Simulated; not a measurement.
All-electron atom: Ti+ in [Ar] 3d2 4s1.

Calculated with a radial shooting solver on a logarithmic mesh with Libxc functionals: scalar-relativistic Kohn-Sham, SCAN, spin-polarised, spherical densities, finite nucleus; open shells are filled with parallel spins first; meta-GGA in the generalised Kohn-Sham scheme; Fermi nuclear charge, rms radius 3.5921 fm.

Energy parts (eV):
total: -23229.021
kinetic: 23425.821
electron-nucleus: -55067.860
Hartree: 9559.320
exchange-correlation: -1146.303

Orbitals (lengths in bohr, moments of r in powers of bohr; <r^-3> diverges for s and p1/2; r(90%) holds 90 % of the orbital's charge):
orbital  occ.  eigenvalue (eV)  r(90%)     <r^2>  <r^-3>   <1/r>
1s up       1        -4896.451   0.124  0.006518       -   21.80
1s down     1        -4896.426   0.124  0.006518       -   21.80
2s up       1        -552.1491   0.503    0.1243       -   4.564
2s down     1        -551.3667   0.503    0.1240       -   4.569
2p up       3        -456.8819   0.476    0.1035   265.1   4.452
2p down     3        -456.2747   0.475    0.1032   265.6   4.457
3s up       1         -73.2342    1.51     1.169       -   1.392
3s down     1         -70.7800    1.51     1.172       -   1.389
3p up       3         -48.3329    1.67     1.391   30.03   1.260
3p down     3         -45.8889    1.67     1.381   29.94   1.260
3d up       2         -12.0687    2.66     3.037   1.992  0.8884
4s up       1         -11.2188    4.57     10.95       -  0.4173

The highest occupied level is 4s up at -11.219 eV. For comparison, the ionisation energy in NIST's Atomic Spectra Database is 13.576 eV (measured). In exact Kohn-Sham theory the highest level is minus the ionisation energy, but local and semilocal functionals leave it too shallow, through self-interaction and a potential that decays too fast; potentials with the right tail come closer. The density falls to 0.001 e/bohr^3 at r = 4.17 bohr.

Empty levels of this run are not shown, since the potential may be unsettled where no density lies.

Cost: the run behind this took 0.25 s of wall time on one thread (processor not recorded).
